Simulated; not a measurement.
Problem. These are the eigenvalues of the occupied orbitals of an atom or ion with whole-number occupations (eV). Method: Dirac Kohn-Sham, SOGGA, spin-unpolarised, spherical densities, finite nucleus; Fermi nuclear charge, rms radius of each element as measured or else 0.836 A^(1/3) + 0.57 fm; computed with a radial shooting solver on a logarithmic mesh with Libxc functionals.

orbital  eigenvalue
1s1/2     -101067.0
2s1/2     -18472.33
2p1/2     -17792.92
2p3/2     -14885.68
3s1/2     -4555.426
3p1/2     -4244.148
3p3/2     -3584.548
3d3/2     -3076.342
3d5/2     -2938.826
4s1/2     -1101.318
4p1/2     -963.0893
4p3/2     -796.1439
4d3/2     -571.7378
4d5/2     -540.6674
4f5/2     -247.2070
4f7/2     -239.5876
5s1/2     -220.4003
5p1/2     -169.5329
5p3/2     -133.6954
5d3/2      -60.1408
5d5/2      -55.1700
6s1/2      -28.2130
6p1/2      -15.5497
6p3/2      -10.9783
7s1/2       -2.0734

Which element is it, and in what charge state? The configuration may be excited. Open shells, if any, fill j = l - 1/2 first.

Solution. Z = 87, francium, charge 0: Fr in [Rn] 7s1. The list shows which subshells hold electrons but not how many an open one holds; the 1s level, -3714.1 hartree, gives Z - s = 86.2 by -(Z - s)^2/2, which with screening and relativity narrows Z to a few neighbours, and the depths of the outer levels then fix element, charge and occupations together.

The run behind this took 0.34 s of wall time on one thread (processor not recorded).
